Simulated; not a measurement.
Charge is removed step by step from the 4p3/2 level of the cadmium ion Cd3+, starting from [Ar] 3d10 4s2 4p(1/2: 2, 3/2: 4) 4d9. All-electron calculation, Dirac Kohn-Sham, PBE, spin-unpolarised, spherical densities, finite nucleus; open shells fill j = l - 1/2 first; Fermi nuclear charge, rms radius 4.6087 fm. Program: a radial shooting solver on a logarithmic mesh with Libxc functionals. At the starting occupation the eigenvalue is -100.36 eV. Estimate the energy to remove one whole electron from this level, the eigenvalue at the end, and how far E(n) bends from a straight line.

Answer. Delta-SCF 109.75 eV; final eigenvalue -119.34 eV; the deviation from the straight line is -2.372 eV at 0.5 electron removed, the largest on the grid computed. Slater's transition state (half an electron removed) gives 109.70 eV. Integrating minus the eigenvalue over the occupation (Janak's theorem) gives 109.75 eV. The mean slope of the eigenvalue, de/dn, is 19.0 eV per electron.

Cost: 9 timed runs behind this needed 0.1 s of wall time each, on one thread (processor not recorded).
